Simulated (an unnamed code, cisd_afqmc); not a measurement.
Species: BNH$_{3}$, charge 0, doublet. BNH3 (SMILES [NH]B, doublet).
wB97X-D3(BJ)/def2-SVP geometry:
```xyz
5

B     -0.3774     0.2082     0.5514
N      0.3403    -0.1908    -0.5063
H      0.1899     0.6333     1.5444
H     -1.5948     0.1480     0.5219
H      0.9100    -0.4869    -1.2798
```
Charge 0, spin multiplicity 2.

Total energies in cc-pVDZ, 11 correlated electrons, 2 frozen orbitals. Radicals and triplets start from unrestricted determinants; spin-orbit coupling is neglected. Cores are frozen in correlated methods. No relativity. AFQMC is phaseless with a CISD trial state; ± is one standard error, without the phaseless bias. Outlying blocks are dropped, and bars are widened where a walk drifts. Over all cases where full CI ran beside it in this data, AFQMC minus full CI had a median of +0.1 mEh and passed +0.4 mEh in a tenth of the cases.

```json
[
 {"method": "HF", "program": "unnamed code", "energy (Eh)": "-80.84693", "minus AFQMC/CISD (mEh)": "268.7 ± 0.2"},
 {"method": "MP2", "program": "unnamed code", "energy (Eh)": "-81.07285", "minus AFQMC/CISD (mEh)": "42.8 ± 0.2"},
 {"method": "CCSD", "program": "unnamed code", "energy (Eh)": "-81.10692", "minus AFQMC/CISD (mEh)": "8.7 ± 0.2"},
 {"method": "CCSD(T)", "program": "unnamed code", "energy (Eh)": "-81.11407", "minus AFQMC/CISD (mEh)": "1.5 ± 0.2"},
 {"method": "AFQMC/CISD", "program": "cisd_afqmc", "energy (Eh)": "-81.1156 ± 0.0002", "minus AFQMC/CISD (mEh)": "0.0"}
]
```

The unnamed code is a first-principles code.
